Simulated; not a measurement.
Input (wB97X-V/def2-TZVPD):

Input:
```yaml
crystal:
  periodic: [false, false, false]
  atoms:
    - {symbol: C, position_ang: [2.49687042, -0.60446817, 0.16508473]}
    - {symbol: C, position_ang: [1.13015804, -0.06323212, -0.07042139]}
    - {symbol: C, position_ang: [0.69777047, 1.02965613, -0.78082640]}
    - {symbol: C, position_ang: [-0.72254970, 1.08529557, -0.67588512]}
    - {symbol: C, position_ang: [-1.12971357, 0.02529581, 0.09655071]}
    - {symbol: N, position_ang: [0.00776744, -0.66296463, 0.45662897]}
    - {symbol: C, position_ang: [-2.48499279, -0.40930927, 0.53317296]}
    - {symbol: H, position_ang: [2.60742680, -1.62327767, -0.21917868]}
    - {symbol: H, position_ang: [2.75355187, -0.62421532, 1.22884155]}
    - {symbol: H, position_ang: [3.23237101, 0.02012223, -0.34007384]}
    - {symbol: H, position_ang: [1.33385289, 1.71446089, -1.31749725]}
    - {symbol: H, position_ang: [-1.37527028, 1.82058775, -1.11733191]}
    - {symbol: H, position_ang: [0.01746320, -1.49051571, 1.02661986]}
    - {symbol: H, position_ang: [-2.72966933, -1.41420293, 0.17515616]}
    - {symbol: H, position_ang: [-3.23581122, 0.27350600, 0.13783204]}
    - {symbol: H, position_ang: [-2.58354426, -0.41514057, 1.62317639]}
basis:
  gaussian:
    orbitals: def2-TZVPD
hamiltonian:
  xc: {name: wB97X-V}
output: {forces: true}
```

Output:

```
Functional definition: wB97X-V
integrals: 0.47 GiB planned
1682 factors; their error is unknown
integrals: 0.51 GiB planned
629 factors; integrals over basis functions are off by at most 4.7e-6 eV
0.58 GiB of the device are held for the grids
2.39 GiB of device memory are held for the factors and their scratch space
mean field: 3.58 GiB planned
mean field evaluation 1: about -7852.9328 eV, gradient 5.3e1 eV
mean field evaluation 2: about -7856.5765 eV, gradient 3.7e1 eV
mean field evaluation 4: about -7859.4948 eV, gradient 2.0e0 eV
mean field evaluation 8: about -7859.5265 eV, gradient 1.4e-1 eV
mean field evaluation 16: about -7859.4948 eV, gradient 4.4e-4 eV
mean field -7859.49480945 eV, -288.8311068905 hartree, gradient 8.2e-5 eV, S^2 0.000000; 0 other end points of the search recorded, 0 dependent functions left out
the calculation of the forces begins
reference -7859.49480690 eV, -288.8311067968 hartree; 26, 26 occupied and 314, 314 virtual orbitals, 1682 factors
Total energy: -7859.49480690 eV, -288.8311067968 hartree
Atom 0 at     2.496870    -0.604468     0.165085 Å, force     0.108078    -0.081226     0.045135 eV/Å
Atom 1 at     1.130158    -0.063232    -0.070421 Å, force    -0.313967     0.161604    -0.079815 eV/Å
Atom 2 at     0.697770     1.029656    -0.780826 Å, force     0.092848    -0.202383     0.130265 eV/Å
Atom 3 at    -0.722550     1.085296    -0.675885 Å, force    -0.088188    -0.195291     0.143641 eV/Å
Atom 4 at    -1.129714     0.025296     0.096551 Å, force     0.310467     0.137142    -0.125952 eV/Å
Atom 5 at     0.007767    -0.662965     0.456629 Å, force    -0.000850     0.072546    -0.049967 eV/Å
Atom 6 at    -2.484993    -0.409309     0.533173 Å, force    -0.106273    -0.072829     0.060973 eV/Å
Atom 7 at     2.607427    -1.623278    -0.219179 Å, force    -0.016615    -0.043261    -0.032880 eV/Å
Atom 8 at     2.753552    -0.624215     1.228842 Å, force    -0.007869     0.016537     0.053789 eV/Å
Atom 9 at     3.232371     0.020122    -0.340074 Å, force     0.047471     0.055124    -0.042823 eV/Å
Atom 10 at     1.333853     1.714461    -1.317497 Å, force     0.085609     0.084196    -0.066730 eV/Å
Atom 11 at    -1.375270     1.820588    -1.117332 Å, force    -0.087662     0.090984    -0.053928 eV/Å
Atom 12 at     0.017463    -1.490516     1.026620 Å, force     0.000625    -0.053371     0.036761 eV/Å
Atom 13 at    -2.729669    -1.414203     0.175156 Å, force     0.008193    -0.044232    -0.034713 eV/Å
Atom 14 at    -3.235811     0.273506     0.137832 Å, force    -0.048807     0.058895    -0.035710 eV/Å
Atom 15 at    -2.583544    -0.415141     1.623176 Å, force     0.016939     0.015565     0.051956 eV/Å
Dipole moment:     0.003991    -0.340617     0.234606 e Å
```
